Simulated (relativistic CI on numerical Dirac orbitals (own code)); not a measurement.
**Energy levels of Rn³³⁺**

Computed by Dirac-Coulomb-Breit CI, KLI orbitals optimised for each configuration, a model potential for QED, unscaled Slater integrals (own radial code, finite nucleus).

Configuration list (outside the closed core [Ar] 3d10 4p6 4d10): 4s2 4f7, 4s2 4f6 5s, 4s2 4f5 5s2, 4s 4f8, 4f9. Levels of other configurations are missing.

The lowest level is 4s2 4f7 8S°_7/2, with 52 % of that term; Hund's rules for 4s2 4f7 give 8S° with J = 7/2, in agreement.

```tsv
No.	Configuration	Term	J	E (eV)	%	jj configuration (%)
1	4s2 4f7	8S°	7/2	0.0000	52	4f5/2^5 4f7/2^2 (35)
2	4s2 4f7	8S°	7/2	7.2032	18	4f7/2 (64)
3	4s2 4f7	6P°	5/2	11.2095	29	4f5/2^5 4f7/2^2 (72)
4	4s2 4f7	6I°	9/2	11.9503	25	4f5/2^5 4f7/2^2 (86)
5	4s2 4f7	6I°	7/2	12.1354	26	4f5/2^5 4f7/2^2 (59)
6	4s2 4f7	6I°	17/2	12.9594	40	4f5/2^5 4f7/2^2 (73)
7	4s2 4f7	6P°	3/2	13.3758	45	4f5/2^5 4f7/2^2 (47)
8	4s2 4f7	6I°	11/2	14.0450	42	4f5/2^5 4f7/2^2 (60)
9	4s2 4f7	6I°	13/2	14.7003	44	4f5/2^5 4f7/2^2 (58)
10	4s2 4f7	6I°	15/2	15.3013	57	4f5/2^4 4f7/2^3 (47)
11	4s2 4f7	6I°	9/2	15.4332	23	4f5/2^4 4f7/2^3 (53)
12	4s2 4f7	4D°	7/2	16.3308	26	4f5/2^5 4f7/2^2 (57)
13	4s2 4f7	4G°	5/2	17.4584	21	4f5/2^5 4f7/2^2 (50)
14	4s2 4f7	6G°	11/2	18.3479	30	4f5/2^5 4f7/2^2 (54)
15	4s2 4f7	4F°	9/2	18.7052	20	4f5/2^4 4f7/2^3 (48)
16	4s2 4f7	6I°	7/2	18.7676	24	4f5/2^4 4f7/2^3 (52)
17	4s2 4f7	6I°	17/2	18.9880	29	4f5/2^4 4f7/2^3 (68)
18	4s2 4f7	6P°	5/2	19.2930	36	4f5/2^4 4f7/2^3 (50)
19	4s2 4f7	4D°	3/2	19.6252	28	4f5/2^4 4f7/2^3 (47)
20	4s2 4f7	6D°	1/2	19.8479	82	4f5/2^4 4f7/2^3 (59)
21	4s2 4f7	6H°	13/2	19.9002	19	4f5/2^5 4f7/2^2 (55)
22	4s2 4f7	6I°	11/2	20.0794	22	4f5/2^4 4f7/2^3 (50)
23	4s2 4f7	6D°	3/2	20.1522	31	4f5/2^4 4f7/2^3 (69)
24	4s2 4f7	6G°	13/2	20.7759	28	4f5/2^4 4f7/2^3 (42)
25	4s2 4f7	4F°	7/2	21.1598	24	4f5/2^5 4f7/2^2 (52)
26	4s2 4f7	4D°	1/2	21.8056	51	4f5/2^4 4f7/2^3 (45)
27	4s2 4f7	4N°	19/2	22.0969	41	4f5/2^4 4f7/2^3 (95)
28	4s2 4f7	4G°	9/2	22.1547	21	4f5/2^4 4f7/2^3 (57)
29	4s2 4f7	4N°	23/2	22.2216	49	4f5/2^4 4f7/2^3 (93)
30	4s2 4f7	4I°	15/2	22.2217	25	4f5/2^5 4f7/2^2 (50)
```

Energies count from the lowest computed level; ° marks odd parity. Filled j subshells are mostly left out of the jj labels.

The mean weight of the leading LS term, summed over parents, in these 30 levels is 34 %, and that of the leading jj configuration (from the same eigenvectors) 58 %, so jj coupling describes them better and the LS labels are nominal.

At this charge energies of transitions that change n are usually good to better than 1 %, and those within a shell (Δn = 0) to a few per cent. Terms inside the open d or f shell come out 10 to 20 % too wide with unscaled integrals.

LS names give the leading component of a level, which can be under half, so a name can repeat, a term be missing and a line seem to break the LS rules.

The run behind this took 1.3 s on one thread (processor not recorded).
